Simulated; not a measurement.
Polarisabilities and homonuclear dispersion coefficients (atomic units). Level of theory: scalar-relativistic Kohn-Sham, LDA (Slater exchange, VWN5 correlation), spin-unpolarised, spherical densities, finite nucleus; Fermi nuclear charge, rms radius of each element as measured or else 0.836 A^(1/3) + 0.57 fm (a radial shooting solver on a logarithmic mesh with Libxc functionals). Response by self-consistent Sternheimer equations with the Hartree and adiabatic LDA kernel, the relativistic mass of each level held fixed and spin-orbit coupling left out. For heavy and open-shell atoms this level of theory can miss by tens of per cent. "Uncoupled" leaves out the induced potential. Quadrupole and octupole values are given only where no p, d or f shell is open.

| species | configuration | alpha1 (bohr^3) | alpha1, uncoupled | alpha2 (bohr^5) | alpha3 (bohr^7) | C6 | C8 | recommended alpha1 |
|---|---|---|---|---|---|---|---|---|
| Ar+ | [Ne] 3s2 3p5 | 7.101 | 11.10 | - | - | 32.12 | - | - |
| Cm | [Rn] 5f7 6d1 7s2 | 134.9 | 266.8 | - | - | 1951 | - | 144 +/- 25 |
| Xe | [Xe] | 28.72 | 47.43 | 228.6 | 3843 | 306.3 | 12730 | 27.32 +/- 0.2 |
| Hs | [Rn] 5f14 6d6 7s2 | 45.93 | 98.36 | - | - | 578.2 | - | 36 +/- 4 |
| Eu | [Xe] 4f7 6s2 | 163.6 | 329.8 | - | - | 2529 | - | 184 +/- 20 |
| Es+ | [Rn] 5f11 7s1 | 47.12 | 81.17 | - | - | 412.3 | - | - |
| Ca+ | [Ar] 4s1 | 65.06 | 87.31 | 1569 | 9766 | 439.6 | 29660 | - |
| O | [He] 2s2 2p4 | 6.013 | 7.211 | - | - | 18.40 | - | 5.3 +/- 0.2 |

Recommended values: Schwerdtfeger and Nagle, table of static dipole polarisabilities (2023 update), measured or computed.

Beside tabulated values, note that spin-unpolarised runs miss the spin-polarisation part of the exchange energy of open shells.

Timing: 8 timed runs behind this took 0.38 to 2.6 s of wall time each (median 1.4 s), on one thread (processor not recorded).
